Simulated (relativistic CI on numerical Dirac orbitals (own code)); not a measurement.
# Bk73+: computed level list

Method of calculation: Dirac-Coulomb-Breit CI, orbitals from a KLI potential per configuration, model QED, unscaled Slater integrals (own radial code, finite nucleus).

Configurations in the expansion (outside the closed core [Ne]): 3s2 3p6 3d6, 3s2 3p5 3d7, 3s2 3p4 3d8, 3s 3p6 3d7, 3p6 3d8, 3s 3p5 3d8, 3s2 3p6 3d5 4s, 3s2 3p6 3d5 4p, 3s2 3p4 3d7 4s, 3s2 3p6 3d5 4d, 3s2 3p5 3d6 4s, 3s2 3p6 3d5 4f, 3s2 3p6 3d4 4s2, 3s 3p6 3d6 4s, 3s2 3p6 3d5 5s, 3s2 3p5 3d5 4s2. Levels of other configurations are missing.

The lowest level is 3s2 3p6 3d6 3F_4, with 43 % of that term; Hund's rules for 3s2 3p6 3d6 give 5D with J = 4, of which the calculation keeps J, while another term leads.

| No. | Configuration | Term | J | E (eV) | % | Landé g | Lifetime (s) |
| --- | --- | --- | --- | --- | --- | --- | --- |
| 1 | 3s2 3p6 3d6 | 3F | 4 | 0.000 | 43 | 1.197 |  |
| 2 | 3s2 3p6 3d6 | 3P | 2 | 12.494 | 35 | 1.210 | 1.30e+01 |
| 3 | 3s2 3p6 3d6 | 3P | 0 | 42.169 | 59 |  | 4.47e-02 |
| 4 | 3s2 3p6 3d6 | 5D | 4 | 243.187 | 47 | 1.174 | 6.39e-09 |
| 5 | 3s2 3p6 3d6 | 5D | 3 | 243.504 | 52 | 1.287 | 5.45e-09 |
| 6 | 3s2 3p6 3d6 | 5D | 1 | 251.123 | 39 | 1.193 | 4.70e-09 |
| 7 | 3s2 3p6 3d6 | 3H | 6 | 252.500 | 63 | 1.083 | 1.20e-04 |
| 8 | 3s2 3p6 3d6 | 3G | 5 | 253.453 | 63 | 1.117 | 3.01e-08 |
| 9 | 3s2 3p6 3d6 | 3F | 2 | 265.260 | 46 | 1.000 | 1.04e-08 |
| 10 | 3s2 3p6 3d6 | 3D | 3 | 267.294 | 35 | 1.062 | 1.93e-08 |
| 11 | 3s2 3p6 3d6 | 3P | 0 | 279.334 | 53 |  | 2.50e-06 |
| 12 | 3s2 3p6 3d6 | 1G | 4 | 287.840 | 50 | 1.041 | 7.67e-07 |
| 13 | 3s2 3p6 3d6 | 3P | 1 | 290.765 | 75 | 1.278 | 1.30e-08 |
| 14 | 3s2 3p6 3d6 | 3F | 3 | 290.859 | 59 | 1.045 | 2.81e-08 |
| 15 | 3s2 3p6 3d6 | 1D | 2 | 291.433 | 31 | 1.104 | 9.26e-08 |
| 16 | 3s2 3p6 3d6 | 5D | 2 | 493.513 | 66 | 1.399 | 2.81e-09 |
| 17 | 3s2 3p6 3d6 | 5D | 0 | 497.095 | 67 |  | 2.50e-09 |
| 18 | 3s2 3p6 3d6 | 3H | 4 | 499.817 | 42 | 1.096 | 3.72e-09 |
| 19 | 3s2 3p6 3d6 | 5D | 3 | 504.596 | 38 | 1.193 | 3.84e-09 |
| 20 | 3s2 3p6 3d6 | 3H | 5 | 505.397 | 63 | 1.073 | 6.08e-09 |
| 21 | 3s2 3p6 3d6 | 1I | 6 | 508.539 | 63 | 1.040 | 1.11e-08 |
| 22 | 3s2 3p6 3d6 | 3F | 3 | 516.978 | 42 | 0.980 | 5.48e-09 |
| 23 | 3s2 3p6 3d6 | 3D | 1 | 518.912 | 51 | 0.965 | 4.49e-09 |
| 24 | 3s2 3p6 3d6 | 1G | 4 | 520.338 | 47 | 1.024 | 8.09e-09 |
| 25 | 3s2 3p6 3d6 | 3F | 2 | 523.723 | 35 | 1.038 | 6.96e-09 |
| 26 | 3s2 3p6 3d6 | 3F | 2 | 541.522 | 63 | 0.895 | 4.47e-09 |
| 27 | 3s2 3p6 3d6 | 3F | 4 | 548.559 | 63 | 1.144 | 7.44e-09 |
| 28 | 3s2 3p6 3d6 | 1D | 2 | 572.659 | 70 | 1.031 | 8.99e-09 |
| 29 | 3s2 3p6 3d6 | 1S | 0 | 599.992 | 76 |  | 7.27e-09 |
| 30 | 3p5 3d7(4F) | 5G° | 6 | 709.636 | 56 | 1.229 | 1.61e-11 |

Energies count from the lowest computed level; ° marks odd parity; lifetimes are radiative, by E1, M1, E2, M2 decay to levels of this space only. Percentages are summed over parent terms; the parents shown are those of the largest component, closed shells are left out there.

The mean weight of the leading LS term, summed over parents, in these 30 levels is 53 %, and that of the leading jj configuration (from the same eigenvectors) 99 %, so jj coupling describes them better and the LS labels are nominal.

At this charge energies of transitions that change n are usually good to better than 1 %, and those within a shell (Δn = 0) to a few per cent.

LS names give the leading component of a level, which can be under half, so a name can repeat, a term be missing and a line seem to break the LS rules.

Cost: the calculation behind this took 1.8 s on one thread (processor not recorded).
